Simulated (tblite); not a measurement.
Species: C2H12Si3.
Atom-mapped SMILES: `[SiH3:1][CH2:2][CH:3]([SiH3:4])[SiH3:5]` (hydrogens: H6, H7, H8 on Si1; H9, H10 on C2; H11 on C3; H12, H13, H14 on Si4; H15, H16, H17 on Si5)

Computed with GFN2-xTB (tblite), gas phase: nudged elastic band of 9 images (0 to 8), spring 0.2 eV/Å², climbing image at the end, force threshold 0.05 eV/Å. The top image wasn't refined or checked by frequencies; at this threshold it can lie a kcal/mol or more above the true saddle point of the method.

Path: rotation about C2–C3 (sp3 carbon bound to silicon, sp3 carbon bound to silicon), followed by the dihedral Si1–C2–C3–Si4, from 72° to 168°. Start geometry (image 0):
```
atom  x, y, z in Å
Si1    -2.438   -0.078    0.337
C2     -0.630   -0.557    0.679
C3      0.382   -0.150   -0.403
Si4     0.720    1.723   -0.442
Si5     1.992   -1.154   -0.202
H6     -3.283   -0.727    1.345
H7     -2.635    1.370    0.408
H8     -2.815   -0.559   -0.995
H9     -0.314   -0.142    1.640
H10    -0.603   -1.645    0.806
H11    -0.037   -0.423   -1.379
H12     1.212    2.156    0.869
H13    -0.493    2.474   -0.774
H14     1.732    2.006   -1.462
H15     2.932   -0.832   -1.276
H16     2.602   -0.864    1.097
H17     1.670   -2.585   -0.258
```

The first guess turns that dihedral rigidly in even steps and adds one set of random displacements (0.04 Å standard deviation a coordinate) to every inner image. Energies of the images above image 0 (eV) in the early part of the optimisation:

| iteration | 1 | 2 | 3 | 4 | 5 | 6 | 7 | 8 |
| --- | --- | --- | --- | --- | --- | --- | --- | --- |
| 0 | 0.971 | 1.004 | 1.031 | 1.038 | 1.020 | 0.990 | 0.978 | -0.001 |
| 10 | 0.036 | 0.066 | 0.091 | 0.099 | 0.086 | 0.064 | 0.059 | -0.001 |
| 20 | 0.024 | 0.054 | 0.080 | 0.087 | 0.074 | 0.051 | 0.047 | -0.001 |
| 30 | 0.021 | 0.051 | 0.076 | 0.084 | 0.070 | 0.048 | 0.043 | -0.001 |
| 40 | 0.017 | 0.045 | 0.070 | 0.077 | 0.061 | 0.037 | 0.029 | -0.001 |

Question: Where does the band end, and how far was the first guess from it?

Answer: Final energies, images 1 to 8: 0.012, 0.036, 0.059, 0.064, 0.048, 0.022, 0.016, -0.001 eV. The highest point drops from 1.04 eV (image 4) to 0.064 eV (image 4), by 0.97 eV. Image 4 moved by 0.08 Å rms, its dihedral from 119° to 119°. The end images are fixed. The true force on the top image ends at 0.027 eV/Å, and the largest on any image at 0.04 eV/Å; away from the top, the method drives only the force across the path to zero. The last saved iteration is 60.

The cost below is that of the whole band run. Rough CPU time on one thread of a shared machine: about 13 s.

Time and hardware: the tblite run behind this (17 atoms in its input) needed 13 s (wall time) on one thread (processor not recorded).
